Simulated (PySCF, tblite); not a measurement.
Isomers of C5H7O2P. Computed with GFN2-xTB (tblite): harmonic, unscaled wavenumbers at the GFN2-xTB geometry, gas phase. This tight-binding method is rough: wavenumbers can miss measured ones by several per cent, in bad cases by 10 to 20. Modes of hydrogen on phosphorus can be 10 to 20 % off. One conformer each.

Electronic energies: PBE0/pcSseg-1 single points on the GFN2-xTB geometries (PySCF, gas phase).

| SMILES | electronic energy, lowest = 0 (kcal/mol) |
| --- | --- |
| C#C[P@@](C)(=O)C(C)=O | 13.2 |
| OCPc1ccco1 | 1.0 |
| OCPc1ccoc1 | 1.0 |
| C#C[P@@](=O)(O)C1CC1 | 7.4 |
| C=C[P@](=O)(O)C#CC | 0.0 |

Q: How do GFN2-xTB zero-point energies change the relative energies?

A: 
```
               SMILES  ZPE (kcal/mol)  of it from modes above 1550 cm⁻¹  electronic (kcal/mol)  with ZPE, lowest = 0 (kcal/mol)  lowest mode (cm⁻¹)  rings
   C=C[P@](=O)(O)C#CC            66.5                              37.0                    0.0                              0.0                   4      0
           OCPc1ccco1            68.3                              30.2                    1.0                              2.8                  34      1
           OCPc1ccoc1            68.3                              30.2                    1.0                              2.8                  27      1
 C#C[P@@](=O)(O)C1CC1            67.6                              35.1                    7.4                              8.6                  34      1
C#C[P@@](C)(=O)C(C)=O            65.9                              36.3                   13.2                             12.6                  25      0
```

The zero-point energies span 2.4 kcal/mol, from `C#C[P@@](C)(=O)C(C)=O` to `OCPc1ccco1`. The order is unchanged, ties at the printed digit aside.

Q: And how do the electronic energies of GFN2-xTB itself compare?

A: `C=C[P@](=O)(O)C#CC` 1.1; `OCPc1ccco1` 9.3; `OCPc1ccoc1` 10.6; `C#C[P@@](=O)(O)C1CC1` 0.0; `C#C[P@@](C)(=O)C(C)=O` 18.8 kcal/mol, lowest = 0. Against the energies above, taken from the same isomer `C=C[P@](=O)(O)C#CC`, the largest difference is 8.5 kcal/mol.

Q: What do entropy and thermal enthalpy add at 298.15 K and 1 bar (rigid rotor, harmonic oscillator, one conformer each)?

A: 
| SMILES | point group | symmetry number | S (cal/(mol K)) | H − H(0) (kcal/mol) | ZPE + H − H(0) − TS (kcal/mol) |
| --- | --- | --- | --- | --- | --- |
| OCPc1ccco1 | C1 | 1 | 91.9 | 5.84 | 46.8 |
| OCPc1ccoc1 | C1 | 1 | 92.3 | 5.84 | 46.6 |
| C#C[P@@](=O)(O)C1CC1 | C1 | 1 | 96.8 | 6.66 | 45.5 |

Not tabulated: `C=C[P@](=O)(O)C#CC` (lowest mode only 4 cm⁻¹); `C#C[P@@](C)(=O)C(C)=O` (lowest mode only 25 cm⁻¹).

Wall times with 15 atoms in the input, where recorded: PBE0/pcSseg-1 NMR shielding in PySCF (5 runs), 23 to 64 s each. They ran on one thread of Arm Neoverse V1 or Arm Neoverse V2 (where recorded). Each time covers all that its run computed. Some hosts were shared with other jobs.
